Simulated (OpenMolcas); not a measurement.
# At+: CASPT2 settings compared

| Quantity | Value |
| --- | --- |
| Program | OpenMolcas |
| Basis | ANO-R3 [9s8p6d3f3g2h] |
| Scalar Hamiltonian | X2C, finite nucleus |
| Active space | 6 electrons in 8 orbitals (6s 6p 7s 7p) |
| State averaging | 2S+1 = 3 even, 3 roots; 2S+1 = 1 even, 6 roots kept (CI in the orbitals of an earlier block); 2S+1 = 3 odd, 1 root; 2S+1 = 1 odd, 5 roots kept (CI in the orbitals of an earlier block) |
| Spin-orbit coupling | state interaction with AMFI integrals over the reference wave functions, term energies averaged over their components |

Methods on the same reference wave functions:
A. CASSCF
B. SS-CASPT2, IPEA 0 Eh, imaginary shift 0.15 Eh (closed shells correlated: 5d)
C. SS-CASPT2, IPEA 0.15 Eh, imaginary shift 0.15 Eh (closed shells correlated: 5d)
D. XMS-CASPT2, IPEA 0 Eh, sigma2 regulariser 0.5 Eh (closed shells correlated: none)

Energies in cm⁻¹ above 6s² 6p⁴ ³P₂.

```tsv
Level	A	B	C	D
6s² 6p⁴ ³P₂	0.0	0.0	0.0	0.0
6s² 6p⁴ ³P₀ [58 %]	9166	10040	10060	9760
6s² 6p⁴ ³P₁	19999	20280	20300	20250
6s² 6p⁴ ¹D₂	27918	26970	26930	27060
6s² 6p⁴ ¹S₀ [58 %]	52324	53430	53460	53050
```

Among B to D the level of the table that moves most is 6s² 6p⁴ ¹S₀ [58 %], by 410 cm-1 (lowest in D, highest in C). Moves below CASPT2's spread within the term are not significant.

From A to B the spin-free energies of the other terms of 6s² 6p⁴ shown, above ³P, scale by factors of 0.85 to 1.07.

The lowest spin-free term lies below A's lowest term by 0.589 hartree in B, 0.586 hartree in C, 0.076 hartree in D.

Term energies are means over components that CASPT2 splits; among the terms shown or strongly mixed into the levels shown the widest spread is 29 cm-1 (6s² 6p⁴ ¹D, C). Terms from blocks run as CI alone lack orbitals of their own. The run also gave levels led by 6s² 6p³ 7s, which use shells meant for correlation; these and all levels above them are left out. Spin-orbit splittings of 6p shells tend to come out small when the coupling is added on scalar orbitals. Levels of configurations outside the active space are missing. Levels that lie high or do not pair safely by name in every column are left out.

A share in square brackets marks a mixed level and gives the weight of the term that names it, the lowest over the columns.

Timing: 4 timed runs behind this took 17 to 61 s of wall time each, on one thread of Arm Neoverse N1. Launch command: `OMP_NUM_THREADS=1 MOLCAS_MEM=2252 MOLCAS_PROJECT=a pymolcas a.inp > a.log`. The hosts were shared, so the times are rough.
